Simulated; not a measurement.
All-electron atom: neutral neptunium in [Rn] 5f4 7s2 7p1 (not the ground configuration).

All-electron calculation, Dirac Kohn-Sham, PBEsol, spin-unpolarised, spherical densities, finite nucleus; open shells are shared between the two j in proportion to 2j + 1; Fermi nuclear charge, rms radius 5.7436 fm. Program: a radial shooting solver on a logarithmic mesh with Libxc functionals.

Energy parts (Ry):
| part | energy |
|---|---|
| total | -57705.8361 |
| kinetic | 70968.4533 |
| electron-nucleus | -149188.4354 |
| Hartree | 21475.8958 |
| exchange-correlation | -961.7498 |

Orbitals (lengths in bohr, moments of r in powers of bohr; <r^-3> diverges for s and p1/2):
orbital      occ.  eigenvalue (Ry)      <r^2>      <r>  <r^-3>
1s1/2           2        -8724.284  0.0002543  0.01345       -
2s1/2           2        -1636.450   0.003739  0.05563       -
2p1/2           2        -1580.456   0.002566  0.04495       -
2p3/2           4        -1283.778   0.003730  0.05531   36740
3s1/2           2        -414.7553    0.02419   0.1449       -
3p1/2           2        -388.8634    0.02168   0.1359       -
3p3/2           4        -320.3200    0.02779   0.1546    9154
3d3/2           4        -278.7627    0.02082   0.1332    1631
3d5/2           6        -264.9290    0.02244   0.1387    1247
4s1/2           2        -106.5203     0.1119   0.3147       -
4p1/2           2        -94.73879     0.1114   0.3126       -
4p3/2           4        -76.76392     0.1387   0.3494    2429
4d3/2           4        -57.85653     0.1377   0.3457   407.0
4d5/2           6        -54.55978     0.1464   0.3567   302.7
4f5/2           6        -29.69134     0.1392   0.3448   75.21
4f7/2           8        -28.82403     0.1434   0.3502   70.29
5s1/2           2        -23.97880     0.4779   0.6537       -
5p1/2           2        -19.35013     0.5177   0.6789       -
5p3/2           4        -15.02910     0.6453   0.7582   581.5
5d3/2           4         -8.21605     0.8143   0.8467   80.84
5d5/2           6         -7.57310     0.8692   0.8747   59.24
6s1/2           2         -3.83191      2.309    1.438       -
6p1/2           2         -2.47936      2.887    1.603       -
6p3/2           4         -1.76502      3.811    1.840   91.93
5f5/2     1.71429         -0.52510      2.331    1.372   6.608
5f7/2     2.28571         -0.45325      2.496    1.415   5.982
7s1/2           2         -0.41039      16.45    3.823       -
6d3/2           0         -0.31906      9.816    2.885   5.912
6d5/2           0         -0.27399      11.09    3.062   4.037
7p1/2    0.333333         -0.18642      27.07    4.879       -
7p3/2    0.666667         -0.12954      36.64    5.673   7.275

The highest occupied level is 7p3/2 at -1.762 eV. The configuration is held as typed, so some empty levels lie below it. The electron density at the nucleus is 6.746e+06 e/bohr^3. The density falls to 0.001 e/bohr^3 at r = 5.60 bohr.

Cost: the run behind this took 0.29 s of wall time on one thread (processor not recorded).
